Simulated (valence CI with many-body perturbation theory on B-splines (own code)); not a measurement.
## E1 line list for Ra83+

Computed by relativistic CI+MBPT: three valence electrons over a frozen Dirac-Fock core [He], radial functions for each j: 11 s, 11 p, 10 d, 8 f, 5 g, 2 h, with the one-electron correlation potential Σ1, the two-electron term Σ2, the three-electron term Σ3, Breit, model QED; selected CI, second order for the rest, scaled by the run's own slope (own B-spline code, finite nucleus).

The last digits are not significant, and no measured levels were compared; by estimate large intervals hold to a few tenths of a per cent, small ones and those within an open d or f shell to about a per cent.

Lines 101 to 150 of 587 in falling wavelength, among levels below 202870 × 10³ cm⁻¹, chosen from the strongest by gf and those to the six lowest levels. Wavelengths and rates use the calculated energies. Electric multipoles are in the length gauge, E1 and E2 with the static RPA response of the core. Weak lines are less certain than strong ones. Lines between different terms over intervals too small for the method are left out, as are lines whose strength nearly cancels. The highest levels of a list are the least certain.

Levels are named by their leading jj configuration (3d3/2^4 stands for four electrons in 3d with j = 3/2), which in mixed levels can hold well under half, so a name can repeat and another be missing. Letters in brackets count levels of one name in rising energy.

```
λ vac (Å)                          Upper                       Lower   A (s⁻¹)  log gf  Branch %
    11.81      (2p1/2 2p3/2 3d3/2) J=7/2   (2p1/2 2p3/2 3p1/2) J=5/2  5.30e+12   -0.05       2.6
    11.81         (2s 2p1/2 3d3/2) J=5/2      (2s 2p1/2 3p1/2) J=3/2  5.20e+12   -0.19       0.9
    11.80  (2p1/2 2p3/2 3d3/2) J=3/2 [a]   (2p1/2 2p3/2 3p1/2) J=1/2  2.95e+12   -0.61       0.2
    11.79  (2p1/2 2p3/2 3p3/2) J=3/2 [a]  (2p1/2 2p3/2 3s) J=3/2 [b]  3.57e+12   -0.53       0.3
    11.77     (2s 2p3/2 3p3/2) J=3/2 [a]     (2s 2p3/2 3s) J=3/2 [a]  6.21e+12   -0.29       0.9
    11.77     (2s 2p3/2 3d3/2) J=1/2 [b]      (2s 2p3/2 3p1/2) J=1/2  4.64e+12   -0.72       0.1
    11.73     (2s 2p1/2 3p3/2) J=3/2 [b]     (2s 2p1/2 3s) J=1/2 [b]  4.23e+12   -0.46       0.6
    11.70          (2p3/2^2 3p3/2) J=7/2          (2p3/2^2 3s) J=5/2  8.17e+12    0.13       0.8
    11.70      (2p1/2 2p3/2 3p3/2) J=7/2      (2p1/2 2p3/2 3s) J=5/2  7.21e+12    0.07       0.6
    11.69          (2p3/2^2 3p3/2) J=5/2          (2p3/2^2 3s) J=5/2  4.29e+12   -0.28       0.4
    11.69         (2s 2p1/2 3p3/2) J=1/2     (2s 2p1/2 3s) J=1/2 [b]  6.60e+12   -0.57       0.6
    11.69  (2p1/2 2p3/2 3d3/2) J=1/2 [a]   (2p1/2 2p3/2 3p1/2) J=1/2  4.84e+12   -0.70       0.6
    11.66  (2p1/2 2p3/2 3p3/2) J=5/2 [a]  (2p1/2 2p3/2 3s) J=3/2 [a]  7.75e+12   -0.02       0.9
    11.65     (2s 2p3/2 3p3/2) J=5/2 [b]     (2s 2p3/2 3s) J=3/2 [b]  7.60e+12   -0.03       1.3
    11.60  (2p1/2 2p3/2 3d3/2) J=5/2 [b]   (2p1/2 2p3/2 3p1/2) J=5/2  1.87e+12   -0.65       0.0
    11.59     (2s 2p1/2 3d3/2) J=3/2 [b]      (2s 2p1/2 3p1/2) J=3/2  2.38e+12   -0.72       0.1
    11.55      (2p3/2^2 3p3/2) J=3/2 [b]          (2p3/2^2 3s) J=1/2  7.50e+12   -0.22       0.8
    11.53         (2s 2p3/2 3p3/2) J=7/2         (2s 2p3/2 3s) J=5/2  8.38e+12    0.13      45.7
    11.51     (2s 2p3/2 3p3/2) J=5/2 [a]     (2s 2p3/2 3s) J=3/2 [a]  3.62e+12   -0.37       0.5
    11.44     (2s 2p3/2 3p3/2) J=1/2 [a]     (2s 2p3/2 3s) J=3/2 [a]  7.30e+12   -0.54       0.6
    11.42          (2p1/2^2 3p3/2) J=3/2          (2p1/2^2 3s) J=1/2  7.85e+12   -0.21       0.8
    11.41  (2p1/2 2p3/2 3p3/2) J=5/2 [b]  (2p1/2 2p3/2 3s) J=3/2 [b]  3.88e+12   -0.34       0.3
    11.38     (2s 2p3/2 3p3/2) J=3/2 [b]     (2s 2p3/2 3s) J=3/2 [b]  3.93e+12   -0.52       0.7
    11.38         (2s 2p1/2 3p3/2) J=5/2         (2s 2p1/2 3s) J=3/2  7.91e+12   -0.04       2.3
    11.38     (2s 2p1/2 3p3/2) J=3/2 [a]     (2s 2p1/2 3s) J=1/2 [a]  8.08e+12   -0.20       2.5
    11.36             (2s^2 3p3/2) J=3/2             (2s^2 3s) J=1/2  8.79e+12   -0.17      25.7
    11.33  (2p1/2 2p3/2 3p3/2) J=3/2 [b]      (2p1/2 2p3/2 3s) J=1/2  2.84e+12   -0.66       0.3
    11.30  (2p1/2 2p3/2 3p3/2) J=5/2 [b]      (2p1/2 2p3/2 3s) J=5/2  4.09e+12   -0.33       0.4
    11.28     (2s 2p3/2 3p3/2) J=3/2 [b]         (2s 2p3/2 3s) J=1/2  5.04e+12   -0.42       0.9
    11.28     (2s 2p1/2 3p3/2) J=3/2 [b]         (2s 2p1/2 3s) J=3/2  4.09e+12   -0.51       0.6
    11.22     (2s 2p3/2 3p3/2) J=1/2 [b]         (2s 2p3/2 3s) J=1/2  7.28e+12   -0.56       7.3
    11.20  (2p1/2 2p3/2 3p3/2) J=3/2 [b]  (2p1/2 2p3/2 3s) J=3/2 [a]  3.10e+12   -0.63       0.3
    11.14      (2p3/2^2 3p3/2) J=3/2 [a]          (2p3/2^2 3s) J=3/2  6.82e+12   -0.29       0.7
    11.13     (2s 2p3/2 3p3/2) J=5/2 [a]         (2s 2p3/2 3s) J=5/2  5.01e+12   -0.25       0.8
    11.06  (2p1/2 2p3/2 3p3/2) J=1/2 [b]  (2p1/2 2p3/2 3s) J=3/2 [b]  7.18e+12   -0.58       0.8
    6.110          (2p1/2^2 5p1/2) J=1/2       (2p1/2^2 4d3/2) J=3/2  2.52e+13   -0.55       5.3
    6.106             (2s^2 5p1/2) J=1/2          (2s^2 4d3/2) J=3/2  2.54e+13   -0.55      12.6
    6.106     (2s 2p1/2 5p1/2) J=1/2 [a]  (2s 2p1/2 4d3/2) J=3/2 [a]  2.51e+13   -0.55       7.4
    6.104         (2s 2p1/2 5p1/2) J=3/2      (2s 2p1/2 4d3/2) J=5/2  1.88e+13   -0.38       5.0
    6.102            (2s 2p1/2 5s) J=3/2  (2s 2p1/2 4p3/2) J=3/2 [b]  1.10e+13   -0.61       3.9
    6.102             (2p1/2^2 5s) J=1/2       (2p1/2^2 4p3/2) J=3/2  5.01e+13   -0.25      19.5
    6.102        (2s 2p1/2 5s) J=1/2 [b]      (2s 2p1/2 4p3/2) J=1/2  2.09e+13   -0.63       8.0
    6.099            (2s 2p1/2 5s) J=3/2      (2s 2p1/2 4p3/2) J=5/2  3.76e+13   -0.08      13.3
    6.098        (2s 2p1/2 5s) J=1/2 [a]  (2s 2p1/2 4p3/2) J=3/2 [a]  5.03e+13   -0.25      18.4
    6.094                (2s^2 5s) J=1/2          (2s^2 4p3/2) J=3/2  5.04e+13   -0.25      17.4
    6.090        (2s 2p1/2 5s) J=1/2 [b]  (2s 2p1/2 4p3/2) J=3/2 [b]  2.82e+13   -0.50      10.8
    5.828     (2s 2p1/2 5p3/2) J=3/2 [b]  (2s 2p1/2 4d5/2) J=5/2 [b]  1.08e+13   -0.66       3.6
    5.827          (2p1/2^2 5p3/2) J=3/2       (2p1/2^2 4d5/2) J=5/2  1.27e+13   -0.59       3.9
    5.823     (2s 2p1/2 5p3/2) J=3/2 [a]  (2s 2p1/2 4d5/2) J=5/2 [a]  1.27e+13   -0.59       5.9
    5.821             (2s^2 5p3/2) J=3/2          (2s^2 4d5/2) J=5/2  1.29e+13   -0.58      11.6
```

Time and hardware: a run of the calculation behind this took 1.7 min on one thread of Arm Neoverse V2. The host was shared, so the time is rough.
